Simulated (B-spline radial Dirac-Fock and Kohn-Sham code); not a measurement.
## Form factor and incoherent scattering function of Hs¹⁰³⁺

System: hassium as Hs¹⁰³⁺, [He] 2s2 2p1 (predicted ground configuration).

Input of the calculation (task.json; shells as n, l, electrons):

```json
{"items": [{
  "Z": 108,
  "q": 103,
  "cfg": [[1, 0, 2], [2, 0, 2], [2, 1, 1]],
  "A": 269,
  "rrms": 5.9666,
  "do": ["scatter"],
  "s": [0.0, 0.05, 0.1, 0.15, 0.2, 0.25, 0.3, 0.35, 0.4, 0.45, 0.5, 0.6, 0.7, 0.8, 0.9, 1.0, 1.1, 1.2, 1.4, 1.6, 1.8, 2.0, 2.5, 3.0, 3.5, 4.0, 5.0, 6.0],
  "pz": [0, 0.1, 0.2, 0.3, 0.4, 0.5, 0.6, 0.8, 1.0, 1.2, 1.4, 1.6, 1.8, 2.0, 2.5, 3.0, 4.0, 5.0, 7.0, 10.0, 15.0, 20.0, 30.0, 40.0, 60.0, 100.0],
  "hv_scatter": [1000, 8047.8, 17479.3, 30000, 50000, 100000, 200000, 1000000]
}]}
```

Run with: `python xray_run.py task.json out`

Level of theory: Dirac-Fock densities; a B-spline atomic structure program. f₀ is the Fourier transform of the spherical electron density, S the Waller-Hartree incoherent function, and s = sin θ/λ. The electron scattering factor follows from the Mott-Bethe formula f_e = 0.023934 Å⁻¹·(Z − f₀)/s².

| s (Å⁻¹) | f₀ | S | f_e (Å) |
| --- | --- | --- | --- |
| 0 | 5.000 | 0.000 | – |
| 0.05 | 5.000 | 0.000 | 986.082 |
| 0.1 | 5.000 | 0.001 | 246.521 |
| 0.15 | 4.999 | 0.002 | 109.566 |
| 0.2 | 4.998 | 0.003 | 61.631 |
| 0.25 | 4.997 | 0.005 | 39.444 |
| 0.3 | 4.996 | 0.007 | 27.392 |
| 0.35 | 4.994 | 0.010 | 20.125 |
| 0.4 | 4.992 | 0.013 | 15.409 |
| 0.45 | 4.990 | 0.017 | 12.175 |
| 0.5 | 4.988 | 0.021 | 9.862 |
| 0.6 | 4.982 | 0.030 | 6.849 |
| 0.7 | 4.976 | 0.040 | 5.032 |
| 0.8 | 4.969 | 0.052 | 3.853 |
| 0.9 | 4.960 | 0.066 | 3.045 |
| 1 | 4.951 | 0.081 | 2.466 |
| 1.1 | 4.941 | 0.098 | 2.039 |
| 1.2 | 4.930 | 0.116 | 1.713 |
| 1.4 | 4.905 | 0.157 | 1.259 |
| 1.6 | 4.876 | 0.204 | 0.964 |
| 1.8 | 4.844 | 0.255 | 0.762 |
| 2 | 4.809 | 0.312 | 0.617 |
| 2.5 | 4.707 | 0.473 | 0.396 |
| 3 | 4.588 | 0.656 | 0.275 |
| 3.5 | 4.454 | 0.856 | 0.202 |
| 4 | 4.308 | 1.066 | 0.155 |
| 5 | 3.991 | 1.494 | 0.100 |
| 6 | 3.661 | 1.901 | 0.069 |

f₀ starts at the number of electrons, 5. The sum of ⟨r²⟩ over the electrons is 0.006701 bohr². For an ion f_e diverges as s goes to zero, because of the net charge.
